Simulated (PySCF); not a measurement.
Intended: F$_{2}$Sb, charge +1, singlet, at a GFN2-xTB geometry (all electrons, no relativity), CASSCF(2,3)/STO-3G (PySCF).

Input for PySCF:
```python
from pyscf import gto, scf, mcscf
import numpy

mol = gto.M(
    atom='''
Sb    0.27132303    0.18031783    0.15614355
F    -0.93076724    0.46793040   -1.29124916
F    -0.60672993   -1.48973142    0.40643573
''',
    basis='sto-3g',
    charge=1,
    verbose=3,
)

mf = scf.RHF(mol)
mf.kernel()
mc = mcscf.CASSCF(mf, 3, 3)
mc.fix_spin_(ss=0.0)
mc.kernel()
occ = numpy.linalg.eigvalsh(mc.fcisolver.make_rdm1(mc.ci, mc.ncas, mc.nelecas))[::-1]
ss = mc.fcisolver.spin_square(mc.ci, mc.ncas, mc.nelecas)[0]
print('natural occupations', occ.round(4), ' <S^2>', round(ss, 4))
```

It wrote (shortened):

```
converged SCF energy = -6447.18849936867
Traceback (most recent call last):
  File "input.py", line 19, in <module>
  File "site-packages/pyscf/mcscf/mc1step.py", line 870, in kernel
  File "site-packages/pyscf/mcscf/casci.py", line 875, in check_sanity
  File "site-packages/pyscf/mcscf/casci.py", line 825, in ncore
AssertionError
```

Question: Why isn't this the intended calculation, and what should change?

Answer: The active electrons leave an odd number for the core. The run stops with an error: `AssertionError`. Mend: 2 active electrons.
```diff
 mf.kernel()
-mc = mcscf.CASSCF(mf, 3, 3)
+mc = mcscf.CASSCF(mf, 3, 2)
 mc.fix_spin_(ss=0.0)
```
The mended run converges to -6447.21455 Eh.
